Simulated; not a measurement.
Values are calculated unless marked as measured or tabulated.
C3+, configuration 1s1.5 2s1 2p0.5 (fractional occupations, a model configuration). Level of theory: non-relativistic Kohn-Sham, TASK exchange with Perdew-Wang LDA correlation, spin-polarised, spherical densities, point nucleus; open shells are filled with parallel spins first; meta-GGA in the generalised Kohn-Sham scheme (a radial shooting solver on a logarithmic mesh with Libxc functionals).

Unscreened Slater integrals over Kohn-Sham orbitals (cm^-1). They are taken over the spin-up orbitals.

integral    value
F0(2p,2p)  176220
F2(2p,2p)   84510
F0(2p,2s)  168490
G1(2p,2s)  102500
F0(2p,1s)  240540
G1(2p,1s)   32836
F0(2s,2s)  163300
F0(2s,1s)  227400
G0(2s,1s)   19827
F0(1s,1s)  794530

Derived for the open shells (J is the average intra-shell exchange parameter used in DFT+U). 2p: J = F2/5 = 16900 cm^-1.

The run behind this took 0.09 s (wall time) on one thread (processor not recorded).
